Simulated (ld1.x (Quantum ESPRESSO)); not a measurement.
**Configuration tests for rhenium (Re) (PAW)**

ld1.x (Quantum ESPRESSO) 7.5 input, shortened:

```
&input
   title='Re', zed=75., rel=1, dft='PZ', iswitch=3,
   config='[Xe] 4f14 5d5 6s1.75 6p0.25'
 /
 &inputp
   pseudotype=3, lpaw=.true., tm=.true., lloc=-1, rcloc=2.10,
   nlcc=.true., new_core_ps=.true., rcore=1.80,
   which_augfun='PSQ', rmatch_augfun_nc=.true.
 /
6
5S  1  0   2.00   0.00  1.80  1.90  0.0
6S  2  0   1.75   0.00  1.80  1.90  0.0
5P  2  1   6.00   0.00  1.70  2.15  0.0
6P  3  1   0.25   0.00  1.70  2.15  0.0
5D  3  2   5.00   0.00  1.75  1.90  0.0
5D  3  2   0.00   1.70  1.75  1.90  0.0
 &test
   configts(1)='5s2 5p6 5d5 6s1.75 6p0.25'
 /
```

Energies are relative to the spin-unpolarised reference configuration 5s2 5p6 5d5 6s1.75 6p0.25; without spin polarisation the order of configurations can differ from experiment. Not all tests gave a result: test run stopped at test 5 of 9 (negative rho).

Its overlap operator is not positive definite in a basis up to 400 Ry (lowest eigenvalue s -0.08, p -0.04), so the file is unfit for use: the generalised eigenproblem breaks down once the basis is large enough, and its test numbers describe a broken file.

| valence configuration | charge | ΔE all-electron (eV) | error AE − PS (meV) |
| --- | --- | --- | --- |
| 5s2 5p6 5d5 6s2 6p0 | 0 | -1.188 | +0.6 |
| 5s2 5p6 5d5 6s1 6p0 | +1 | 8.328 | -2.2 |
| 5s2 5p6 5d5 6s0 6p0 | +2 | 25.008 | -0.5 |
| 5s2 5p6 5d6 6s1 6p0 | 0 | -0.220 | -0.8 |

The ghost test of this file was not conclusive.

Run time: the run behind this needed 2.8 s of wall time on one thread (processor not recorded).
